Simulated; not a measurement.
The numbers below are computed, except where a source is named.
Question: These are the eigenvalues of the occupied orbitals of an atom or ion with whole-number occupations (Ry). Code: a radial shooting solver on a logarithmic mesh with Libxc functionals. Model: Dirac Kohn-Sham, PBEsol, spin-unpolarised, spherical densities, point nucleus.

orbital  eigenvalue
1s1/2     -11601.08
2s1/2     -2282.171
2p1/2     -2207.142
2p3/2     -1677.479
3s1/2     -603.3812
3p1/2     -569.7276
3p3/2     -443.8011
3d3/2     -394.0715
3d5/2     -370.7531
4s1/2     -170.0288
4p1/2     -154.4375
4p3/2     -119.6329
4d3/2     -96.02609
4d5/2     -90.02377
4f5/2     -58.92532
4f7/2     -57.21867
5s1/2     -46.13955
5p1/2     -39.57279
5p3/2     -30.16413
5d3/2     -20.77428
5d5/2     -19.38629
6s1/2     -12.64362
6p1/2     -10.45551
5f5/2      -8.68242
6p3/2      -8.56903
5f7/2      -8.43083

Which element is it, and in what charge state? The configuration may be excited. Open shells, if any, are shared by 2j + 1.

Answer: Z = 104, rutherfordium, charge +7: Rf7+ in [Rn] 5f11. The list shows which subshells hold electrons but not how many an open one holds; the 1s level, -5800.5 hartree, gives Z - s = 107.7 by -(Z - s)^2/2, which with screening and relativity narrows Z to a few neighbours, and the depths of the outer levels then fix element, charge and occupations together.

Timing: the calculation behind this took 2.8 s of wall time on one thread (processor not recorded).
